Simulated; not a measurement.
Reactions of CH$_{3}$FOZn, SMILES `C[O][Zn][F]`.

Gas-phase electronic energies from the program, PBE0-D4/def2-TZVP geometries. CCSD(T)/CBS adds triple-zeta CCSD(T) − MP2 to the extrapolated MP2 energy (def2 sets, frozen cores). This one scheme is used for every species. Scalar relativity is left out up to krypton. One conformer a species, not always the lowest.

Problem. Order these by ΔE at CCSD(T)/CBS, lowest first. (Best estimate.)
A. `C[O][Zn][F]` + HCl → `[F][Zn][Cl]` + CH₃OH
B. `C[O][Zn][F]` + H₂ → `[F][ZnH]` + CH₃OH
C. `C[O][Zn][F]` + `CCCC=O` → `[F][ZnH]` + `CCCC(=O)OC`

Solution. A (-1.08 eV), C (-0.32 eV), B (-0.05 eV).

Largest T1 diagnostic: 0.018, for `[F][ZnH]`.

Wall-clock times of runs on species here: PBE0-D4/def2-TZVP vibrational analysis (5 runs), 0.15 to 29 s each. They ran on 2 to 4 threads of AMD EPYC 7R13 or Arm Neoverse V1 (where recorded). Some shared hosts; development build.
